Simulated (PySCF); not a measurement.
## Unknowns

- GIAO PBE0/pcSseg-1 shieldings
- coordinates at the GFN2-xTB level
- run in PySCF 2.14.0 with density-fitted response routines
- non-relativistic, a single conformation, gas phase, averaged over atoms made equivalent by symmetry, fast rotation or ring inversion

References, each an isolated molecule treated in the same way: TMS for $^{1}$H and $^{13}$C. Where no couplings were computed, multiplicities follow the n + 1 count of equivalent neighbours, and m marks all less simple cases (inequivalent or close neighbours, rings, F or P nearby). Shifts are as computed. Against solution values, carbons near 30 ppm lie about +3 ppm off and those near 130 ppm about +5 ppm. Of 1211 compounds with measured shifts, 218 miss one by over three times the rms of a fit or turn the order of signals round; such compounds aren't used in these exercises.

(1) C$_{8}$H$_{14}$OSi. $^{1}$H NMR (400 MHz, computed): δ 5.24 (br s, 1H), 4.70 (br s, 1H), 3.97 (s, 3H), 2.30 (s, 3H), 2.12 (m, 1H), 1.88 (s, 3H), 1.45 (m, 1H), 0.84 (m, 1H). $^{13}$C{$^{1}$H} NMR (computed): δ 209.2 (C), 151.5 (C), 123.1 (CH2), 36.1 (CH3), 33.7 (CH), 29.4 (C), 25.3 (CH3), 21.3 (CH2). Identify the compound.

(2) C$_{8}$H$_{14}$OSi. $^{1}$H NMR (400 MHz, computed): δ 7.58 (m, 1H), 7.12 (m, 1H), 4.44 (s, 3H), 1.30 (s, 9H). $^{13}$C{$^{1}$H} NMR (computed): δ 153.8, 148.3, 143.9, 130.3, 32.7, 32.0. What is it?

Answers

(1) SMILES [C@]1(C(=C)C)([SiH3])C[C@H]1C(C)=O. Rings plus π bonds: 3 (1 ring in the answer). 8 carbon signals for 8 carbons: no two carbons are equivalent. Carbon types of the structure: 3 × C, 1 × CH, 2 × CH2, 2 × CH3, leaving 3 H on heteroatoms. δC 209.2: ketone carbonyl carbon; low-lying n→π* states of the double bond to the heteroatom give a large paramagnetic term (-271 ppm). δC 151.5: fully substituted alkene carbon; as expected for a trigonal carbon in a double bond. δC 123.1: terminal =CH2 carbon; the olefinic region. δC 25.3: allylic methyl carbon; aliphatic region, no heteroatom directly attached.

The shifts were computed for this structure.

(2) SMILES CC(C)(C)c1coc([SiH3])c1. The formula gives 3 degrees of unsaturation (1 ring in the answer). 6 carbon signals for 8 carbons: some carbons are equivalent by symmetry or fast rotation. Carbon types of the structure: 3 × C, 2 × CH, 3 × CH3, leaving 3 H on heteroatoms. δC 153.8: substituted aromatic carbon next to the ring oxygen. δC 148.3: aromatic CH next to the ring oxygen. δC 143.9: substituted aromatic carbon. δC 130.3: aromatic CH; the aromatic region.

This is the structure that produced the data.

Cost: of two timed runs behind this (PBE0/pcSseg-1 NMR shielding; inputs of 24 atoms), the shorter needed 2.1 min of wall time and the longer 2.4 min, on one thread of Arm Neoverse N1 or Arm Neoverse V1. The hosts were shared, so the times are rough.
